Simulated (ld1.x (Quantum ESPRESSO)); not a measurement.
**Logarithmic derivatives: O (Z = 8), ultrasoft**

- Element: oxygen (O)
- Generator: ld1.x (Quantum ESPRESSO) 7.5
- Type: ultrasoft
- Functional: LDA (PZ)
- Relativity: non-relativistic
- Frozen core: [He]
- Valence charge: 6
- Reference configuration: 2s1 2p5
- Partial waves: 2s (bound): rcut 0.75, rcutus 0.95 bohr; 2s channel at -0.45 Ry: rcut 0.75, rcutus 0.95 bohr; 2p (bound): rcut 1.95, rcutus 2.20 bohr; 2p channel at 0.9 Ry: rcut 1.95, rcutus 2.20 bohr
- Local potential: all-electron potential smoothed inside 1.70 bohr (lloc = -1)
- Core correction: none
- Augmentation charge: built from norm-conserving waves at rcut, not smoothed further

The phase is arctan(r·u′/u) with u = r·R(r), unwrapped; energies in Ry, scanned from -4 to 5 Ry. A pole is an energy at which the radial function vanishes at the test radius. The pseudo phase is shifted by a multiple of π to meet the all-electron one at the reference energy, and phase errors are pseudo minus all-electron; the curves can meet again beyond the range given. Levels narrower than the energy grid can be missing from the lists of poles.

For each channel, where are the poles, and over which energies does the pseudopotential scatter like the atom?

| channel | radius (bohr) | reference energy (Ry) | poles, all-electron | poles, pseudo | unbroken range about the reference energy with phases within 0.05 rad | phase error 1 Ry above the reference energy (rad) |
| --- | --- | --- | --- | --- | --- | --- |
| s | 2.40 | -1.78 | -1.60, 4.70 | -1.60, 4.71 | the whole range | -0.000 |
| p | 2.40 | -0.71 | -0.45, 4.83 | -0.39, 3.02 | -0.8 to -0.4 | +0.138 |

A Bessel basis up to 400 Ry misses an occupied level by 0.75 Ry, so cutoffs and ghosts were not judged.

Phases in the s channel:

| E (Ry) | all-electron | pseudo |
| --- | --- | --- |
| -4.00 | 1.339 | 1.339 |
| -3.52 | 1.317 | 1.317 |
| -3.04 | 1.281 | 1.281 |
| -2.56 | 1.212 | 1.212 |
| -2.08 | 0.883 | 0.883 |
| -1.60 | -1.569 | -1.569 |
| -1.12 | -1.772 | -1.772 |
| -0.64 | -1.862 | -1.862 |
| -0.16 | -1.955 | -1.955 |
| 0.32 | -2.093 | -2.093 |
| 0.80 | -2.363 | -2.363 |
| 1.28 | -2.989 | -2.988 |
| 1.76 | -3.834 | -3.834 |
| 2.24 | -4.262 | -4.262 |
| 2.72 | -4.452 | -4.452 |
| 3.20 | -4.556 | -4.556 |
| 3.68 | -4.622 | -4.622 |
| 4.16 | -4.670 | -4.670 |
| 4.64 | -4.708 | -4.708 |

Run time: the calculation behind this took 0.73 s of wall time on one thread (processor not recorded).
